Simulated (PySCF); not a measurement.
Isomers of C7H8ClN.

All values: PBE0/pcSseg-1 (PySCF) at GFN2-xTB geometries, gas phase, one conformer each.

Question: Rank by the lowest Hirshfeld charge on any atom, lowest value first.
A. `[NH2:1][CH2:2][c:3]1[cH:4][cH:5][cH:6][cH:7][c:8]1[Cl:9]` with H–N1–C2–C3 -64° and 55°, N1–C2–C3–C4 -101°
B. `[N:1]#[C:2][C@H:3]1[CH2:4][CH2:5]/[C:6](=[CH:7]\[Cl:8])[CH2:9]1` with C2–C3–C4–C5 161°, C3–C4–C5–C6 -30°, C4–C5–C6–C7 -171°, C5–C6–C9–C3 15°
C. 2-chloro-6-methylaniline, `CC1=C(N)C(Cl)=CC=C1`

Answer: A (-0.243 e), B (-0.231 e), C (-0.193 e).

Question: Rank by HOMO–LUMO gap, highest first.
A. `[N:1]#[C:2][C@H:3]1[CH2:4][CH2:5]/[C:6](=[CH:7]\[Cl:8])[CH2:9]1` with C2–C3–C4–C5 161°, C3–C4–C5–C6 -30°, C4–C5–C6–C7 -171°, C5–C6–C9–C3 15°
B. 2-chloro-6-methylaniline, `CC1=C(N)C(Cl)=CC=C1`
C. 4-chloro-3-methylaniline (`c1(C)cc(N)ccc1Cl`)
D. `[NH2:1][CH2:2][c:3]1[cH:4][cH:5][cH:6][cH:7][c:8]1[Cl:9]` with H–N1–C2–C3 -64° and 55°, N1–C2–C3–C4 -101° (2-chlorobenzylamine)

Answer: A (6.86 eV), D (6.18 eV), B (5.90 eV), C (5.68 eV).

Question: Rank by dipole moment, highest first.
A. `[N:1]#[C:2][C@H:3]1[CH2:4][CH2:5]/[C:6](=[CH:7]\[Cl:8])[CH2:9]1` with C2–C3–C4–C5 161°, C3–C4–C5–C6 -30°, C4–C5–C6–C7 -171°, C5–C6–C9–C3 15°
B. `Cc1cccc(Cl)c1N` (2-chloro-6-methylaniline)
C. 4-chloro-3-methylaniline (`CC1=C(Cl)C=CC(N)=C1`)

Answer: C (3.32 D), A (2.48 D), B (2.17 D).

All values together:

| SMILES | μ (D) | HOMO (eV) | LUMO (eV) | lowest IAO charge (e) | highest IAO charge (e) | lowest Hirshfeld charge (e) | highest Hirshfeld charge (e) |
| --- | --- | --- | --- | --- | --- | --- | --- |
| N#C[C@H]1CC/C(=C\Cl)C1 | 2.48 | -7.30 | -0.44 | -0.276 (C) | +0.170 (H) | -0.231 (N) | +0.086 (C) |
| Cc1cccc(Cl)c1N | 2.17 | -6.06 | -0.16 | -0.506 (N) | +0.272 (H) | -0.193 (N) | +0.127 (H) |
| NCc1ccccc1Cl | 2.31 | -6.77 | -0.58 | -0.565 (N) | +0.244 (H) | -0.243 (N) | +0.104 (H) |
| Cc1cc(N)ccc1Cl | 3.32 | -5.87 | -0.19 | -0.507 (N) | +0.268 (H) | -0.194 (N) | +0.131 (H) |

Conformers: `[N:1]#[C:2][C@H:3]1[CH2:4][CH2:5]/[C:6](=[CH:7]\[Cl:8])[CH2:9]1` with C2–C3–C4–C5 161°, C3–C4–C5–C6 -30°, C4–C5–C6–C7 -171°, C5–C6–C9–C3 15°; `[NH2:1][CH2:2][c:3]1[cH:4][cH:5][cH:6][cH:7][c:8]1[Cl:9]` with H–N1–C2–C3 -64° and 55°, N1–C2–C3–C4 -101°.

Time and hardware: 4 timed runs behind this (PBE0/pcSseg-1 NMR shielding; inputs of 17 atoms) needed 26 s to 2 min of wall time each, on one thread of Arm Neoverse N1 (where recorded). Some hosts were shared, so the times are rough.
